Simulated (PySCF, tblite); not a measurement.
Parent: `[CH3:1][CH2:2][P:3]([CH2:4][PH2:5])[CH2:6][CH2:7][PH2:8]` with C1–C2–P3–C4 173°, C2–P3–C4–P5 169°, P3–C4–P5–H -70° and -162°, C2–P3–C6–C7 167°, P3–C6–C7–P8 173°, C5H15P3.

Computed geometry: GFN2-xTB, gas phase. One conformer each, not checked by frequencies here.

```csv
coordinate of the parent,value
C1–C2,1.523 Å
C2–P3,1.865 Å
P3–C4,1.866 Å
C4–P5,1.863 Å
P3–C6,1.864 Å
C6–C7,1.521 Å
C7–P8,1.860 Å
C1–C2–P3,112.6°
C2–P3–C4,96.5°
C2–P3–C6,98.4°
C4–P3–C6,99.2°
P3–C4–P5,107.5°
P3–C6–C7,112.3°
C6–C7–P8,113.7°
```

Question: How does the shared frame change in `[CH2:1]=[CH:2][CH2:3][P:4]([CH2:5][CH3:6])[CH2:7][CH2:8][PH2:9]` with C1–C2–C3–P4 113°, C2–C3–P4–C5 -173°, C3–P4–C5–C6 -81°, C3–P4–C7–C8 177°, P4–C7–C8–P9 -179°, C7H16P2? Atoms pair as C1 = C6, C2 = C5, P3 = P4, C4 = C3, C6 = C7, C7 = C8, P8 = P9 (parent first).

Answer: 
```
  parent  relative  value in the relative  change
   C1–C2     C6–C5                1.523 Å   0.000
   C2–P3     C5–P4                1.867 Å  +0.002
   P3–C4     P4–C3                1.876 Å  +0.010
   P3–C6     P4–C7                1.868 Å  +0.004
   C6–C7     C7–C8                1.521 Å   0.000
   C7–P8     C8–P9                1.860 Å   0.000
C1–C2–P3  C6–C5–P4                 112.0°    -0.6
C2–P3–C4  C5–P4–C3                  97.9°    +1.4
C2–P3–C6  C5–P4–C7                  97.9°    -0.5
C4–P3–C6  C3–P4–C7                  96.5°    -2.7
P3–C6–C7  P4–C7–C8                 111.7°    -0.6
C6–C7–P8  C7–C8–P9                 114.0°    +0.3
```

Of the parent's bonds, P3–C4 changes most (+0.010 Å). Bonds of the relative outside the shared frame: C1=C2 1.321, C2–C3 1.487 Å. Point group C1 → C1.

Question: How does the shared frame change in `[CH:1]#[C:2][P:3]([CH2:4][PH2:5])[CH2:6][CH2:7][PH2:8]` with C2–P3–C4–P5 -78°, P3–C4–P5–H 72° and 165°, C2–P3–C6–C7 178°, P3–C6–C7–P8 -32°, C6–C7–P8–H 93° and -174°, C5H11P3? Atoms pair as C1 = C1, C2 = C2, P3 = P3, C4 = C4, P5 = P5, C6 = C6, C7 = C7, P8 = P8 (parent first).

Answer: 
```csv
parent,relative,value in the relative,change
C1–C2,C1≡C2,1.203 Å,-0.320
C2–P3,C2–P3,1.767 Å,-0.098
P3–C4,P3–C4,1.864 Å,-0.002
C4–P5,C4–P5,1.862 Å,-0.001
P3–C6,P3–C6,1.858 Å,-0.006
C6–C7,C6–C7,1.527 Å,+0.006
C7–P8,C7–P8,1.867 Å,+0.007
C1–C2–P3,C1–C2–P3,173.8°,+61.2
C2–P3–C4,C2–P3–C4,97.3°,+0.8
C2–P3–C6,C2–P3–C6,97.6°,-0.8
C4–P3–C6,C4–P3–C6,98.9°,-0.3
P3–C4–P5,P3–C4–P5,107.7°,+0.2
P3–C6–C7,P3–C6–C7,108.4°,-3.9
C6–C7–P8,C6–C7–P8,108.0°,-5.7
```

Of the parent's bonds, C1–C2 changes most (-0.320 Å). Point group C1 → C1.

Run times: wall time 2.1 min, on one thread of Intel Xeon Platinum 8259CL (where recorded). Some hosts were shared with other jobs, which can slow a run.
